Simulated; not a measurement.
`CC(C)(C)I` → `CC(C)I` + `[CH2]` (triplet) at 700 K and 1 bar (formal loss of a carbene).

Computed with an electronic-structure code on PBE0-D4/def2-TZVP structures; ΔE is electronic, products minus reactants. CBS: MP2 limit from def2 TZ/QZ plus the TZ coupled-cluster correction, frozen cores. This one scheme is used for every species. Triplets are unrestricted, without spin–orbit coupling. def2 core potentials past Kr. For I outer-core shells are correlated without core-valence functions, which leaves a few kJ/mol of doubt a bond.

| species | CCSD(T)/CBS energy (Eh) | H − E (kJ/mol) | S (J/(mol·K)) |
| --- | --- | --- | --- |
| `CC(C)(C)I` | -455.08918 | 403.2 | 466.7 |
| `CC(C)I` | -415.82387 | 312.6 | 422.9 |
| `[CH2]` (triplet) | -39.09499 | 70.4 | 226.8 |

H − E and S are ideal-gas, rigid-rotor, harmonic terms from PBE0-D4/def2-TZVP, with the whole ground term of open shells counted as degenerate. 1 Eh = 2625.50 kJ/mol, R = 8.31446 J/(mol·K).

**Question.** By hand: ΔE, ΔH, ΔS and ΔG.

**Answer.** ΔE = (-415.82387) + (-39.09499) − (-455.08918) = 0.17032 Eh = 447.2 kJ/mol. Δ(H − E) = 312.6 + 70.4 − 403.2 = -20.2, so ΔH = 427.0 kJ/mol. ΔS = 422.9 + 226.8 − 466.7 = 183.0 J/(mol·K). ΔG = 427.0 − 700 × (183.0)/1000 = 298.9 kJ/mol.

**Question.** By hand: the equilibrium constant, and the temperature at which ΔG would vanish if ΔH and ΔS stayed fixed.

**Answer.** log₁₀ K = −ΔG/(RT ln 10) = -22.3. ΔG = 0 at ΔH/ΔS = 2333 K.

The number of gas molecules changes by +1, which sets the sign of ΔS. A doubt of 5 kJ/mol in ΔE shifts log₁₀ K by 0.4 here. A triplet takes part, so the spin changes. These are equilibria of isolated gas molecules and say nothing of rates. Largest T1 diagnostic: 0.011 (customary marks: 0.02 for closed shells, 0.045 for open ones).

Wall times of runs on species here (3 to 14 atoms): PBE0-D4/def2-TZVP relaxation (3 runs), 2.4 to 23 s each on 2 to 4 threads, plus one NVIDIA H100 GPU for one of the runs; PBE0-D4/def2-TZVP vibrational analysis (3 runs), 1.9 s to 2.2 min each on 2 to 4 threads, plus one NVIDIA H100 GPU for one of the runs. They ran on AMD EPYC 7R13 or Arm Neoverse V2. The hosts and some GPUs were shared with other jobs. The program was a development build.
